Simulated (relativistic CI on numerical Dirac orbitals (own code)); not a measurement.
**Calculated levels, Ds⁷²⁺**

Method of calculation: Dirac-Coulomb-Breit CI, orbitals from a KLI potential per configuration, model QED, unscaled Slater integrals (own radial code, finite nucleus).

Configuration list (outside the closed core [Ar] 3d10): 4s2.4p6.4d2, 4s2.4p6.4d.4f, 4s2.4p5.4d3, 4s2.4p5.4d2.4f, 4s.4p6.4d3, 4s.4p6.4d2.4f, 4s2.4p6.4f.5s, 4s2.4p6.4d.5s, 4s2.4p6.4d.5p, 4s2.4p6.4d.5d, 4s2.4p5.4d2.5s, 4s2.4p6.4d.5f, 4s2.4p6.5s.5p, 4s2.4p6.4d.5g, 4s2.4p6.4d.6s, 4s.4p6.4d2.5s, 4s2.4p6.4f2, 4s2.4p5.4f3, 4s.4p6.4f3, 4p6.4d4, 4p5.4d5, 4p5.4d4.4f, 4s2.4p6.4f.5p, 4s2.4p5.4f2.5p, 4s.4p6.4f2.5p, 4s2.4p6.5s2, 4s2.4p5.4f.5s2, 4s.4p6.4f.5s2, 4s2.4p6.5p2, 4s2.4p5.4f.5p2, 4s.4p6.4f.5p2, 4s.4p6.4d.5s2, 4s.4p5.4d.4f.5s2, 4p6.4d.4f.5s2. Double excitations out of closed p, d and f shells are left out; levels of such configurations are missing from the list, as are those of other unlisted configurations, and high levels can miss mixing partners. These lack a partner that the ground configuration has and come out too high: 4s2.4p5.4d2.5s, 4s.4p6.4d2.5s.

The lowest level is 4s2.4p6.4d2 3F_2, with 69 % of that term; Hund's rules for 4s2.4p6.4d2 give 3F with J = 2, in agreement.

```
No.  Configuration  Term  J   E (eV)    %    Next component (%)  Landé g
  1    4s2.4p6.4d2    3F  2    0.000   69                 26 1D    0.776
  2    4s2.4p6.4d2    3P  0   16.556   64                 36 1S         
  3    4s2.4p6.4d2    3F  3  145.480  100                          1.070
  4    4s2.4p6.4d2    3P  2  152.453   50                 26 1D    1.159
  5    4s2.4p6.4d2    1G  4  155.397   77                 23 3F    1.044
  6    4s2.4p6.4d2    3P  1  155.434  100                          1.489
  7    4s2.4p6.4d2    3F  4  296.528   77                 23 1G    1.180
  8    4s2.4p6.4d2    1D  2  302.553   48                 45 3P    1.193
  9    4s2.4p5.4d3   3D°  2  303.072   28                16 5F°    1.074
 10    4s2.4p5.4d3   3P°  1  308.819   24                23 3D°    1.035
 11    4s2.4p5.4d3   3P°  0  309.418   52                40 5D°         
 12    4s2.4p5.4d3   3F°  3  311.449   26                18 3G°    1.055
 13    4s2.4p6.4d2    1S  0  319.163   64                 36 3P         
 14    4s2.4p5.4d3   5F°  3  440.286   36                23 3D°    1.253
 15    4s2.4p5.4d3   5S°  2  445.067   23                23 3P°    1.443
 16    4s2.4p5.4d3   5G°  4  445.338   30                24 3F°    1.175
 17    4s2.4p5.4d3   5D°  2  449.969   37                30 3F°    1.139
 18    4s2.4p5.4d3   5D°  1  450.095   40                33 3D°    1.018
 19    4s2.4p5.4d3   3G°  5  451.841   34                33 3H°    1.126
 20    4s2.4p5.4d3   5D°  0  452.147   42                38 3P°         
 21    4s2.4p5.4d3   3H°  6  452.258   42                27 3I°    1.095
 22    4s2.4p5.4d3   3F°  4  452.481   28                22 3H°    1.061
 23    4s2.4p5.4d3   3G°  3  452.653   43                19 3F°    1.034
 24    4s2.4p5.4d3   3G°  4  458.363   34                25 3F°    1.085
 25    4s2.4p5.4d3   3D°  2  459.562   33                24 5D°    1.200
 26    4s2.4p5.4d3   3S°  1  459.745   31                26 3P°    1.600
 27    4s2.4p5.4d3   3G°  3  461.546   27                24 3F°    1.118
 28    4s2.4p5.4d3   1H°  5  465.529   32                31 3G°    1.058
 29    4s2.4p5.4d3   3G°  3  468.442   39  24 4s2.4p6.4d.4f 3G°    0.854
 30    4s2.4p5.4d3   3F°  4  472.591   44                18 3G°    1.186
 31    4s2.4p5.4d3   3F°  2  474.004   27                16 3D°    0.970
 32    4s2.4p5.4d3   3P°  2  476.915   25                22 1D°    1.073
 33    4s2.4p5.4d3   3D°  3  484.067   47                17 1F°    1.223
 34    4s2.4p5.4d3   3D°  1  489.515   25                20 1P°    0.909
 35    4s2.4p5.4d3   3D°  1  492.441   42                17 5F°    0.756
 36  4s2.4p6.4d.4f   3H°  4  494.623   82                15 1G°    0.827
 37  4s2.4p6.4d.4f   3F°  2  520.801   34    23 4s2.4p5.4d3 3F°    0.817
 38  4s2.4p6.4d.4f   3G°  3  541.626   49    18 4s2.4p5.4d3 3G°    0.836
 39  4s2.4p6.4d.4f   3G°  4  546.720   38                26 1G°    1.069
 40  4s2.4p6.4d.4f   3D°  1  549.136   27                21 1P°    0.935
 41  4s2.4p6.4d.4f   3F°  3  551.717   41                33 3D°    1.149
 42  4s2.4p6.4d.4f   3H°  5  555.044   57                25 1H°    1.038
 43  4s2.4p6.4d.4f   3P°  2  557.774   47                29 3D°    1.324
 44    4s2.4p5.4d3   5F°  4  586.592   31                26 5D°    1.256
 45    4s2.4p5.4d3   5G°  5  591.435   48                20 5F°    1.220
 46    4s2.4p5.4d3   3D°  2  592.132   32                28 3F°    1.167
 47    4s2.4p5.4d3   5G°  6  594.907   47                23 3I°    1.174
 48    4s2.4p5.4d3   3P°  1  599.697   60                20 5D°    1.485
 49    4s2.4p5.4d3   3I°  7  600.050  100                          1.130
 50    4s2.4p5.4d3   3G°  4  600.095   27                27 3F°    1.200
 51    4s2.4p5.4d3   3G°  3  600.411   24                24 1F°    1.135
 52    4s2.4p5.4d3   3G°  5  601.111   37                31 3H°    1.149
 53    4s2.4p5.4d3   3D°  2  602.823   30                17 5P°    1.377
 54    4s2.4p5.4d3   3D°  3  605.313   35                28 5D°    1.270
 55    4s2.4p5.4d3   3F°  4  608.137   31                23 1G°    1.144
 56    4s2.4p5.4d3   3F°  3  609.222   39                27 3D°    1.259
 57    4s2.4p5.4d3   3H°  6  609.801   69                24 1I°    1.105
 58    4s2.4p5.4d3   3G°  5  610.256   58                18 1H°    1.114
 59    4s2.4p5.4d3   3D°  1  610.292   55                16 1P°    0.804
 60    4s2.4p5.4d3   3G°  4  610.392   32                20 3F°    1.100
 61    4s2.4p5.4d3   3P°  0  611.826   76                20 5D°         
 62    4s2.4p5.4d3   3F°  2  615.203   41                40 1D°    0.939
 63    4s2.4p5.4d3   3F°  4  620.251   37                35 3G°    1.114
 64  4s2.4p6.4d.4f   3F°  3  622.787   19    19 4s2.4p5.4d3 3G°    1.079
 65    4s2.4p5.4d3   3D°  2  624.324   25  19 4s2.4p6.4d.4f 3D°    1.016
 66    4s2.4p5.4d3   1H°  5  625.697   35                33 3G°    1.065
 67    4s2.4p5.4d3   3F°  3  627.926   37                19 3G°    1.082
 68    4s2.4p5.4d3   3D°  1  629.306   37                37 3P°    1.071
 69    4s2.4p5.4d3   3D°  1  631.174   29                24 3P°    1.033
 70    4s2.4p5.4d3   3P°  0  631.572   55  34 4s2.4p6.4d.4f 3P°
```

Energies count from the lowest computed level; ° marks odd parity.

The mean weight of the leading LS term, summed over parents, in these 70 levels is 44 %, and that of the leading jj configuration (from the same eigenvectors) 92 %, so jj coupling describes them better and the LS labels are nominal.

At this charge energies of transitions that change n are usually good to better than 1 %, and those within a shell (Δn = 0) to a few per cent.

LS names give the leading component of a level, which can be under half, so a name can repeat, a term be missing and a line seem to break the LS rules.

The run behind this took 8.6 s (wall time) on one thread of Intel Xeon Platinum 8488C (Sapphire Rapids). The host was shared, so the time is rough.
